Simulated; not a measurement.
`CSBO` + `C=CS` → `C=CSBO` + CH₃SH  (ligand exchange at a B–S bond)

Computed with an electronic-structure code on PBE0-D4/def2-TZVP structures; ΔE is electronic, products minus reactants. CCSD(T)/CBS adds triple-zeta CCSD(T) − MP2 to the extrapolated MP2 energy (def2 sets, frozen cores). This one scheme is used for every species. Functionals use def2-TZVPP. B3LYP here is the variant with VWN-RPA as its local correlation; programs differ in this. One conformer a species, not always the lowest.

`CSBO`:

Cartesian coordinates in Å:
```
C -1.420 0.822 0.001
S 0.117 0.705 0.951
B 1.025 -0.551 0.051
O 2.256 -0.893 0.506
H -1.398 0.126 -0.836
H -2.262 0.584 0.650
H -1.533 1.838 -0.375
H 0.539 -1.062 -0.922
H 2.677 -1.570 -0.027
```

`C=CS`:

Cartesian coordinates in Å:
```
C -0.839 0.735 -0.241
C 0.254 0.065 0.100
S 0.391 -1.678 0.004
H -1.731 0.241 -0.610
H -0.865 1.814 -0.157
H 1.133 0.583 0.467
H 1.656 -1.759 0.437
```

`C=CSBO`:

```xyz
10

C     1.269   -0.860    0.622
C     0.756    0.181    1.265
S    -0.573    1.245    0.828
B    -1.271    0.759   -0.754
O    -0.832   -0.282   -1.501
H     2.101   -1.394    1.067
H     0.894   -1.205   -0.331
H     1.170    0.486    2.222
H    -2.184    1.453   -1.104
H    -1.331   -0.384   -2.315
```

CH₃SH:

```xyz
6

C    -0.076    0.478    0.086
S    -0.489   -1.157   -0.562
H     0.022    0.465    1.171
H    -0.909    1.129   -0.179
H     0.831    0.871   -0.370
H     0.620   -1.786   -0.145
```

```tsv
level	ΔE (kJ/mol)	difference from CCSD(T)/CBS
PBE-D4	6.0	2.0
r2SCAN-D4	6.9	2.9
PBE0-D4	5.4	1.4
B3LYP-D4	3.4	-0.6
ωB97X-V	5.0	1.0
ωB97M-V	5.6	1.6
B2PLYP	5.1	1.1
PBE	7.7	3.7
PBE0	7.0	3.0
B3LYP	6.2	2.2
HF/def2-TZVPP	4.4	0.4
MP2/def2-TZVPP	4.4	0.4
SCS-MP2/def2-TZVPP	4.5	0.5
CCSD/def2-TZVPP	4.4	0.4
MP2/def2-QZVPP	4.4	0.4
CCSD/CBS(def2)	4.3	0.3
CCSD(T)/CBS	4.0	0
```

Largest T1 diagnostic among the species: 0.014.

CCSD(T)/CBS has its own doubt, a few kJ/mol and more with outer-core shells, so smaller differences from it don't rank the levels.

Wall-clock times of runs on species here (6 to 10 atoms): PBE-D4/def2-TZVPP single point (4 runs), 0.4 to 2.4 s each on 2 to 4 threads; B97M-V/def2-TZVPP single point (3 runs), 0.9 to 9 s each on 2 to 4 threads; r2SCAN-D4/def2-TZVPP single point (4 runs), 0.65 to 4.7 s each on 2 to 4 threads; PBE0-D4/def2-TZVP relaxation (4 runs), 2.7 to 72 s each on 2 to 4 threads; PBE0-D4/def2-TZVP vibrational analysis (3 runs), 7.5 s to 1.7 min each on 2 to 4 threads; CCSD(T)/def2-QZVPP single point (2 runs), 14 s to 5.6 min each on 4 threads. They ran on various Arm Neoverse and Intel Xeon processors. The hosts were shared, and the program was a development build.
